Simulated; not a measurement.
A nudged elastic band was laid between two geometries of AsH5OSi (8 atoms, charge 0, multiplicity 1).

Method: RKS PBE0-D4/def2-SVP.

- movable images: 7
- climbing image: yes
- spring: 5.0 eV/Å²
- optimiser: quadratic models (default)
- start path: through a guess of the saddle point
- force threshold: 0.05 eV/Å
- iteration limit: 60
- end points: relaxed

Initial state:

```xyz
8
Properties=species:S:1:pos:R:3
O -1.225 0.328 -1.447
As -0.510 1.234 -0.040
Si 0.607 -0.684 0.806
H -2.127 0.650 -1.564
H 0.756 1.721 -0.752
H 1.624 -0.250 1.815
H 1.275 -1.440 -0.294
H -0.400 -1.561 1.475
```

Final state:

```xyz
8
Properties=species:S:1:pos:R:3
O -0.493 0.744 -1.707
As -1.118 0.731 0.001
Si 0.547 -0.789 0.752
H -1.262 0.730 -2.289
H -0.321 1.940 0.502
H 1.895 -0.397 0.246
H 0.200 -2.151 0.248
H 0.552 -0.808 2.248
```

Task: What changes between the two ends?

Result: No bond is made or broken. The dihedral O1–As2–Si3–H6 goes from 165 to 46°. The two ends are copies of one structure, up to a mirror image or an exchange of like atoms.

Task: Give the energies along the band, and the barrier.

Result: It converged. The highest image is number 4 of 0 to 8, 0.079 eV above the ends, which have the same energy within 2 meV. A vibrational analysis at the climbing image gives one clearly imaginary mode, 130i cm⁻¹: a first-order saddle point.

```json
{"image": "0", "path coordinate (Å)": "0.00", "energy (eV)": "0.000", "dihedral O1–As2–Si3–H6 (°)": "165"}
{"image": "1", "path coordinate (Å)": "0.46", "energy (eV)": "0.012", "dihedral O1–As2–Si3–H6 (°)": "152"}
{"image": "2", "path coordinate (Å)": "0.91", "energy (eV)": "0.039", "dihedral O1–As2–Si3–H6 (°)": "137"}
{"image": "3", "path coordinate (Å)": "1.37", "energy (eV)": "0.067", "dihedral O1–As2–Si3–H6 (°)": "122"}
{"image": "4", "path coordinate (Å)": "1.82", "energy (eV)": "0.079", "dihedral O1–As2–Si3–H6 (°)": "106"}
{"image": "5", "path coordinate (Å)": "2.29", "energy (eV)": "0.066", "dihedral O1–As2–Si3–H6 (°)": "90"}
{"image": "6", "path coordinate (Å)": "2.76", "energy (eV)": "0.038", "dihedral O1–As2–Si3–H6 (°)": "75"}
{"image": "7", "path coordinate (Å)": "3.23", "energy (eV)": "0.011", "dihedral O1–As2–Si3–H6 (°)": "60"}
{"image": "8", "path coordinate (Å)": "3.70", "energy (eV)": "0.000", "dihedral O1–As2–Si3–H6 (°)": "46"}
```

Task: What is the geometry of the highest image?

Result: 
```xyz
8
Properties=species:S:1:pos:R:3
O -0.851 0.482 -1.694
As -0.851 1.021 0.041
Si 0.572 -0.742 0.818
H -1.748 0.616 -2.023
H 0.316 2.006 -0.072
H 1.957 -0.268 1.122
H 0.607 -1.779 -0.255
H -0.003 -1.336 2.064
```

Task: What are the harmonic wavenumbers there?

Result: 130i, 147, 206, 355, 475, 512, 655, 697, 820, 868, 924, 942, 1054, 2178, 2219, 2231, 2248, 3884 cm⁻¹.

The run took 62 s on 1 thread of AMD EPYC 9R45 96-Core Processor (Zen 5), with other jobs on the host, peak memory 0.23 GiB.
